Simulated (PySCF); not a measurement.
Dipole moment and polarisability of `O=[P@@H]1C[C@H]1C(F)(F)F`

Species: C₃H₄F₃OP.
Geometry (GFN2-xTB, Å), atoms numbered from 1 in this order:
```xyz
12
C3H4F3OP angstrom
O     -1.7280    2.1181    0.7757
P     -0.7381    1.3722    0.0072
C     -1.0424   -0.2346   -0.7480
C     -0.1453   -0.2633    0.5325
C      1.2679   -0.6752    0.2925
F      1.3861   -1.9764   -0.0250
F      2.0551   -0.4738    1.3573
F      1.8164    0.0097   -0.7271
H      0.2848    2.0457   -0.6177
H     -2.0295   -0.6614   -0.6248
H     -0.5525   -0.5330   -1.6630
H     -0.5734   -0.7285    1.4143
```

Level: PBE0/def2-SVPD (PySCF), static field, nuclei fixed, core orbitals frozen in the response. The polarisability tensor in these axes (au):

```
x   61.57 -6.52  0.31
y   -6.52 67.69  2.06
z    0.31  2.06 55.04
```

Problem. Give the principal values, the mean and the anisotropy Δα = √{½[(α1 − α2)² + (α2 − α3)² + (α1 − α3)²]}.

Solution. Principal values 54.31, 58.01 and 71.98 au; mean 61.43 au = 9.10 Å³ = 10.13 × 10⁻⁴⁰ C²·m²/J; Δα = 16.15 au (26 % of the mean).

Problem. What is the dipole moment, and where does it point?

Solution. (0.08, -1.37, -1.90) D, 2.35 D in size, pointing from the negative to the positive side. Measured along this direction, the outermost atoms are O1 at the negative end and H11 at the positive end.

Problem. What would n − 1 = 2πNα be for an ideal gas of these molecules at 400 K and 1 atm, electronic part alone?

Solution. N = p/kT = 1.8347 × 10¹⁹ cm⁻³, so n − 1 = 2π × N × 9.10 × 10⁻²⁴ cm³ = 1049 × 10⁻⁶ at long wavelengths, for an ideal gas.

Problem. Directions of the eigenvectors, and the extent of the frame along each?

Solution. Largest value along (-0.53, 0.85, 0.09), where the nuclei span 5.17 Å; middle along (0.80, 0.45, 0.40), 4.13 Å; least along (-0.29, -0.28, 0.91), 2.89 Å. The response follows the extents in order.

Problem. Orientational against electronic polarisability at 250 K (dilute gas, rigid molecules)?

Solution. In Gaussian units μ²/3kT = 53.19 Å³ against 9.10 Å³, a ratio of 5.84; the Debye molar polarisation (4π/3)N_A(α + μ²/3kT) is 157.1 cm³/mol, leaving out the vibrational part.

Problem. In TDDFT the mean static polarisability is Σ f/ω² over all singlet excitations (ω in hartree). How much of it do the 8 lowest give? Their energies (eV) and oscillator strengths: 6.51, 0.0067; 7.02, 0.0085; 7.09, 0.0326; 7.27, 0.0480; 7.45, 0.0243; 7.64, 0.0113; 7.94, 0.0727; 8.12, 0.0076.

Solution. They add up to 2.81 au, 4.6 % of the 61.43 au; the largest single term is 0.85 au, from the state at 7.94 eV. Terms in order: 0.12, 0.13, 0.48, 0.67, 0.32, 0.14, 0.85, 0.09 au. Higher excitations give the rest. The strengths listed sum to 0.212.

Problem. What are the principal values of the traceless quadrupole moment, Θ = ½Σq(3rr − r²1), about the centre of nuclear charge?

Solution. -20.00, 8.15, 11.86 D·Å. The values depend on the origin, since the dipole doesn't vanish. The electronic extent ⟨r²⟩ about the same centre is 1115 bohr², a root-mean-square distance of 2.08 Å for the 72 electrons.

Geometry: GFN2-xTB; no solvent, vibrations or thermal averaging.

The run behind these numbers computed excited states as well. The run took 33 s wall (grids of density and orbitals included) on Arm Neoverse V2, one thread, shared host.
